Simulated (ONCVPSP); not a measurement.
## chromium (Cr): ONCV pseudisation with LDA (Perdew-Zunger), scalar-relativistic reference atom.

* Element: Cr
* Generator: ONCVPSP 4.0.1
* Type: optimised norm-conserving Vanderbilt (ONCV)
* Functional: LDA (Perdew-Zunger)
* Relativity: scalar-relativistic
* Frozen core: [Ar]
* Valence charge: 6
* Reference configuration: 3d4 (charge +2)
* Partial waves: s scattering state at 0.22 Ha: rc 1.70 bohr, ncon 3, nbas 6, qcut 5 1/bohr, 2 projectors, debl 3.2 Ha; p scattering state at 0.43 Ha: rc 1.45 bohr, ncon 4, nbas 6, qcut 5.3 1/bohr, 2 projectors, debl 3.1 Ha; 3d: rc 1.70 bohr, ncon 4, nbas 9, qcut 9.8 1/bohr, 1 projector
* Local potential: polynomial inside 1.05 bohr (lpopt 5, dvloc0 0 Ha)
* Core correction: none

All-electron outer shells of the reference configuration (LDA (Perdew-Zunger), scalar-relativistic, ld1.x):

```tsv
shell	level (eV)	outermost node (bohr)	outermost maximum (bohr)
3d	-23.14	–	0.82
```

Question: Does this generation succeed?

Answer: No. ONCVPSP 4.0.1 stopped with "test_data: must have ncon+3 <= nbas <= ncon+5, l= 1": the input breaks a rule of the program on the basis size: nbas must lie between ncon + 3 and ncon + 5.

Time and hardware: the ONCVPSP run behind this lasted 0.01 s of wall time on one thread (processor not recorded).
